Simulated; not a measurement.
Results of a calculation; reference values are marked as such.
All-electron atom: the thorium ion Th2+ in [Rn] 5f1 6d1.

Level of theory: non-relativistic Kohn-Sham, exchange-only B88, spin-polarised, spherical densities, point nucleus; open shells are filled with parallel spins first (spin-orbit coupling, left out, can overturn this in heavy ions); relativity is left out, which matters for an element this heavy (a radial shooting solver on a logarithmic mesh with Libxc functionals).

Energy parts (hartree):
| part | energy |
|---|---|
| total | -24359.3049 |
| kinetic | 24359.3049 |
| electron-nucleus | -57762.8043 |
| Hartree | 9459.8704 |
| exchange | -415.6758 |

Orbitals (lengths in bohr, moments of r in powers of bohr; r(max) is where P^2 peaks):
| orbital | occ. | eigenvalue (hartree) | r(max) |
|---|---|---|---|
| 1s down | 1 | -3527.073 | 0.01116 |
| 1s up | 1 | -3527.073 | 0.01116 |
| 2s up | 1 | -608.8744 | 0.06041 |
| 2s down | 1 | -608.8736 | 0.06041 |
| 2p up | 3 | -588.6078 | 0.04676 |
| 2p down | 3 | -588.6072 | 0.04676 |
| 3s up | 1 | -152.3247 | 0.1635 |
| 3s down | 1 | -152.3204 | 0.1635 |
| 3p up | 3 | -142.4634 | 0.1533 |
| 3p down | 3 | -142.4595 | 0.1533 |
| 3d up | 5 | -124.0353 | 0.1196 |
| 3d down | 5 | -124.0323 | 0.1196 |
| 4s up | 1 | -38.03362 | 0.3579 |
| 4s down | 1 | -38.03164 | 0.3579 |
| 4p up | 3 | -33.52711 | 0.3548 |
| 4p down | 3 | -33.52499 | 0.3548 |
| 4d up | 5 | -25.13833 | 0.3428 |
| 4d down | 5 | -25.13574 | 0.3428 |
| 4f up | 7 | -13.56197 | 0.2929 |
| 4f down | 7 | -13.55813 | 0.2929 |
| 5s up | 1 | -8.49313 | 0.7437 |
| 5s down | 1 | -8.47439 | 0.7434 |
| 5p up | 3 | -6.78887 | 0.7689 |
| 5p down | 3 | -6.76866 | 0.7686 |
| 5d up | 5 | -3.83939 | 0.8343 |
| 5d down | 5 | -3.81578 | 0.8336 |
| 6s up | 1 | -1.64236 | 1.607 |
| 6s down | 1 | -1.60687 | 1.606 |
| 6p up | 3 | -1.17244 | 1.767 |
| 6p down | 3 | -1.13555 | 1.764 |
| 5f up | 1 | -0.65815 | 1.085 |
| 5f down | 0 | -0.62604 | 1.081 |
| 6d up | 1 | -0.52015 | 2.342 |
| 6d down | 0 | -0.48173 | 2.336 |

The highest occupied level is 6d up at -14.154 eV. The configuration is held as typed, so some empty levels lie below it. Virial ratio -V/T = 2.00000. For comparison, the ionisation energy in NIST's Atomic Spectra Database is 18.32 eV (semi-empirical). In exact Kohn-Sham theory the highest level is minus the ionisation energy, but local and semilocal functionals leave it too shallow, through self-interaction and a potential that decays too fast; potentials with the right tail come closer.

Run time: the calculation behind this needed 0.25 s of wall time on one thread (processor not recorded).
